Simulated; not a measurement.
Results of a calculation; reference values are marked as such.
Species: Rn IV. Configuration: [Xe] 4f14 5d9 6s2 6p4 (not the ground configuration). Code: a radial shooting solver on a logarithmic mesh with Libxc functionals. Model: scalar-relativistic Kohn-Sham, PBE, spin-polarised, spherical densities, finite nucleus; open shells are filled with parallel spins first (spin-orbit coupling, left out, can overturn this in heavy ions); Fermi nuclear charge, rms radius 5.6915 fm.

Normalised radial functions P(r) = r R(r), r in bohr:

r	5d down	6p up
0.000687	0.0000	0.0008
0.001093	0.0000	0.0017
0.001752	0.0001	0.0037
0.002808	0.0003	0.0080
0.004502	0.0009	0.0167
0.007218	0.0031	0.0339
0.01148	0.0103	0.0638
0.0184	0.0326	0.1072
0.0295	0.0930	0.1414
0.0473	0.2217	0.1018
0.07583	0.3852	-0.0656
0.1216	0.3415	-0.1972
0.1934	-0.1705	0.0332
0.31	-0.5997	0.2775
0.497	0.0886	-0.1766
0.7968	1.0522	-0.3683
1.277	0.8683	0.4269
2.032	0.2525	0.8131
3.257	0.0211	0.3502
5.222	0.0003	0.0365
8.371	0.0000	0.0005

5d down: eigenvalue -82.014 eV, 2 radial nodes at r = 0.171, 0.479 bohr, <r> = 1.05 bohr, 90 % of the charge inside 1.55 bohr. 6p up: eigenvalue -37.123 eV, 4 radial nodes at r = 0.0650, 0.186, 0.435, 1.02 bohr, <r> = 2.10 bohr, 90 % of the charge inside 2.99 bohr.

The calculation behind this needed 0.27 s on one thread (processor not recorded).
